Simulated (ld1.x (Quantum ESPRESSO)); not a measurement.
curium (Cm), TM: configuration errors across variants

* Element: curium
* Generator: ld1.x (Quantum ESPRESSO) 7.5
* Type: norm-conserving Troullier–Martins (Kleinman–Bylander form)
* Functional: LDA (PZ)
* Relativity: scalar-relativistic
* Frozen core: [Xe] 4f14 5d10 6s2
* Valence charge: 16
* Reference configuration: 5f7 6p6 6d1 7s1.5 7p0.5
* Partial waves: 7s (bound): rc 3.30 bohr; 6p (bound): rc 1.75 bohr; 6d (bound): rc 2.40 bohr; 5f (bound): rc 0.90 bohr
* Local potential: all-electron potential smoothed inside 1.65 bohr (lloc = -1)
* Core correction: none

Occupied shells without a wave of their own: 7p. They enter only through the test configuration that unscreens the potential.

All-electron excitation energies from the reference (eV): (1) 5f7 6p6 6d1 7s2 7p0 -1.793; (2) 5f7 6p6 6d1 7s0 7p0 18.740; (3) 5f7 6p6 6d1 7s0 7p1 10.209; (4) 5f7 6p6 6d1 7s0 7p2 5.822; (5) 5f6 6p6 6d0 7s0 7p0 76.328.

Tests that are not counted but printed errors over 1 eV. “base”: 5f6 6p6 6d2 7s2 7p0 (solver errors, printed error -1927 eV); 5f7 6p6 6d1 7s2 7p0 (spin-polarised) (solver errors, printed error +6.2 eV); 2 more. “wave 7s (bound): rc 3.30 bohr becomes 7s (bound): rc 2.08 bohr”: 5f7 6p6 6d1 7s1.5 7p0.5 (spin-polarised) (solver errors, printed error +6.1 eV); 5f7 6p6 6d1 7s2 7p0 (spin-polarised) (solver errors, printed error +6.6 eV). “wave 7s (bound): rc 3.30 bohr becomes 7s (bound): rc 2.50 bohr”: 5f6 6p6 6d2 7s2 7p0 (solver errors, printed error -1917 eV); 5f7 6p6 6d1 7s2 7p0 (spin-polarised) (solver errors, printed error +7.3 eV); 1 more. “wave 7s (bound): rc 3.30 bohr becomes 7s (bound): rc 2.70 bohr”: 5f6 6p6 6d2 7s2 7p0 (solver errors, printed error -1942 eV); 5f7 6p6 6d1 7s2 7p0 (spin-polarised) (solver errors, printed error +7.7 eV); 2 more. “wave 7s (bound): rc 3.30 bohr becomes 7s (bound): rc 3.08 bohr”: 5f6 6p6 6d2 7s2 7p0 (solver errors, printed error -1920 eV); 5f7 6p6 6d1 7s2 7p0 (spin-polarised) (solver errors, printed error +6.2 eV); 2 more.

1 further variants failed, have other tests or too few solved ones, and are left out.

A true bound ghost makes a file unfit for plane-wave use even where its test errors are small: the radial tests pick states by their node count and pass the ghost by. Where a test does run into it, the solver fails or the error is huge.

Errors AE − PS in meV (a dash: test not solved or not reliable):

```csv
change,(1),(2),(3),(4),(5),bound ghosts
base,-13,-65,+23,+61,+93,s
wave 7s (bound): rc 3.30 bohr becomes 7s (bound): rc 2.08 bohr,-13,-49,+41,+79,-183,s
wave 7s (bound): rc 3.30 bohr becomes 7s (bound): rc 2.50 bohr,-13,-60,+29,+66,-25,s
wave 7s (bound): rc 3.30 bohr becomes 7s (bound): rc 2.70 bohr,-13,-63,+25,+63,+39,s
wave 7s (bound): rc 3.30 bohr becomes 7s (bound): rc 3.08 bohr,-13,-65,+23,+61,+94,s
wave 7s (bound): rc 3.30 bohr becomes 7s (bound): rc 3.64 bohr,-13,-67,+22,+60,+48,s
wave 7s (bound): rc 3.30 bohr becomes 7s (bound): rc 4.40 bohr,-13,-100,-1.9,+39,-270,s
wave 7s (bound): rc 3.30 bohr becomes 7s (bound): rc 4.62 bohr,-14,-120,-15,+29,-405,s
wave 7s (bound): rc 3.30 bohr becomes 7s (bound): rc 5.02 bohr,-14,-159,-42,+7.3,-647,s
```

Problem. Give the same row for: wave 7s (bound): rc 3.30 bohr becomes 7s (bound): rc 4.10 bohr.

Solution. -13, -81, +12, +51, -111; bound ghosts: s. Not counted: 5f6 6p6 6d2 7s2 7p0 (solver errors, printed error -1941 eV); 5f7 6p6 6d1 7s2 7p0 (spin-polarised) (solver errors, printed error +6.2 eV); 2 more.

Run times: 10 timed runs behind this took 6.8 to 11 s of wall time each (median 7.4 s), on one thread (processor not recorded).
